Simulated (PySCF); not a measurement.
# Successive ionisation energies of astatine

Calculated with PySCF 2.14, two-component X2C-1e (Gaussian nucleus, no Breit or QED terms), each ion in its own even-tempered basis; GMP2 freezes the deep shells of the larger ions and drops the highest virtual spinors; eV.

| ion | configuration | GHF (spin-free) | GHF (screened spin-orbit) | GMP2 (screened spin-orbit) | NIST | kind |
| --- | --- | --- | --- | --- | --- | --- |
| At³⁹⁺ | [Kr] 4d10 | 1961.4 | 1946.2 | 1946.6 | 1948 ± 4 | theoretical |
| At⁴⁰⁺ | [Kr] 4d9 | 2020.5 | 2006.3 | 2006.8 | 2007 ± 4 | theoretical |
| At⁴¹⁺ | [Kr] 4d8 | 2084.2 | 2070.1 | 2070.4 | 2071 ± 4 | theoretical |
| At⁴²⁺ | [Kr] 4d7 | 2148.9 | 2138.4 | 2138.3 | 2139 ± 4 | theoretical |
| At⁴³⁺ | [Kr] 4d6 | 2209.8 | 2203.2 | 2202.9 | 2203 ± 4 | theoretical |
| At⁴⁴⁺ | [Kr] 4d5 | 2294.2 | 2266.8 | 2266.6 | 2266 ± 4 | theoretical |
| At⁴⁵⁺ | [Kr] 4d4 | 2356.3 | 2374.8 | 2375.3 | 2373 ± 4 | theoretical |
| At⁴⁶⁺ | [Kr] 4d3 | 2423.0 | 2440.3 | 2440.8 | 2439 ± 4 | theoretical |
| At⁴⁷⁺ | [Kr] 4d2 | 2490.0 | 2511.7 | 2511.7 | 2510 ± 4 | theoretical |
| At⁴⁸⁺ | [Kr] 4d1 | 2553.4 | 2577.6 | 2577.5 | 2576 ± 4 | theoretical |
| At⁴⁹⁺ | [Kr] | 2889.6 | 2833.7 | 2835.2 | 2841 ± 4 | theoretical |
| At⁵⁰⁺ | [Ar] 3d10 4s2 4p5 | 2952.4 | 2898.2 | 2899.6 | 2905 ± 4 | theoretical |
